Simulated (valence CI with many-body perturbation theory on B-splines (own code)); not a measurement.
# Questions on No⁸⁸⁺

Method: relativistic CI+MBPT: four valence electrons over a frozen Dirac-Fock core [Ne], radial functions for each j: 11 s, 11 p, 10 d, 8 f, 5 g, 2 h, with the one-electron correlation potential Σ1 (screened to all orders), the two-electron term Σ2, the three-electron term Σ3, Breit, model QED; selected single and double excitations, second order for the rest, scaled by the run's own slope (own B-spline code, finite nucleus).

The last digits are not significant, and no measured levels were compared; by estimate large intervals hold to a few tenths of a per cent, small ones and those within an open d or f shell to about a per cent. Among the levels kept, up to 640 cm⁻¹ of a level comes from second order outside the variational space, and about a tenth of that is noise between levels of different J, which matters for small intervals.

Levels are named by their leading jj configuration (3d3/2^4 stands for four electrons in 3d with j = 3/2), which in mixed levels can hold well under half, so a name can repeat and another be missing.

Rates and lifetimes use the calculated energies. Strong lines usually hold to 10 to 20 %, long lifetimes can be off by a factor of two.

Problem. What is the ground level?

Solution. (3s^2 3p1/2^2) J=0, composition 67 % 3s2 3p2 3P + 33 % 3s2 3p2 1S.

Problem. Name the longest-lived excited levels whose lifetime is computed, and their main decay.

Solution. (3s^2 3p1/2 3p3/2) J=2 at 131.00 Ry lives 384 ps, mostly by E2 to (3s^2 3p1/2^2) J=0.

Problem. How well does LS coupling describe the low levels?

Solution. Among the lowest 20 levels the leading LS term, summed over configurations, holds 58 % on average. For single configurations the figures are 53 % in LS and 91 % in jj coupling. Terms mix most in the J = 2 level at 206.11 Ry, where the leading one holds 26 %.

Problem. Where does the other parity begin?

Solution. At (3s 3p1/2^2 3p3/2) J=2, 151.64 Ry.

Problem. What is the ionisation energy?

Solution. 14953 eV; NIST lists 15000 ± 300 eV (theoretical).

Run time: the run behind this took 73 s of wall time on one thread of Intel Xeon 6975P-C (Granite Rapids). The host was shared with other jobs, which can slow a run.
